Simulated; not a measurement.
Species: Sr23+. Configuration: [Ne] 3s2 3p1 4f2 (not the ground configuration).

Calculated with a radial shooting solver on a logarithmic mesh with Libxc functionals: scalar-relativistic Kohn-Sham, PW91, spin-polarised, spherical densities, point nucleus; open shells are filled with parallel spins first (spin-orbit coupling, left out, can overturn this in heavy ions).

Energy parts (hartree):
total: -2797.95732
kinetic: 2878.62150
electron-nucleus: -6114.18006
Hartree: 508.44738
exchange-correlation: -70.84614

Orbitals (lengths in bohr, moments of r in powers of bohr):
| orbital | occ. | eigenvalue (hartree) | <1/r> |
|---|---|---|---|
| 1s up | 1 | -626.4583 | 39.00 |
| 1s down | 1 | -626.4040 | 39.01 |
| 2s up | 1 | -118.0038 | 8.832 |
| 2s down | 1 | -117.9462 | 8.835 |
| 2p up | 3 | -109.6007 | 8.609 |
| 2p down | 3 | -109.5306 | 8.610 |
| 3s up | 1 | -43.42028 | 3.469 |
| 3s down | 1 | -42.98916 | 3.479 |
| 3p up | 1 | -40.72385 | 3.367 |
| 3p down | 0 | -40.30661 | 3.378 |
| 3d up | 0 | -37.04645 | 3.210 |
| 3d down | 0 | -36.71414 | 3.227 |
| 4s up | 0 | -21.98971 | 1.809 |
| 4s down | 0 | -21.66604 | 1.807 |
| 4f up | 2 | -18.49840 | 1.626 |
| 4f down | 0 | -18.08311 | 1.618 |

The highest occupied level is 4f up at -503.37 eV. The configuration is held as typed, so some empty levels lie below it. Spin moment in Bohr magnetons: 3. The density falls to 0.001 e/bohr^3 at r = 1.59 bohr.

Cost: the run behind this needed 0.18 s on one thread (processor not recorded).
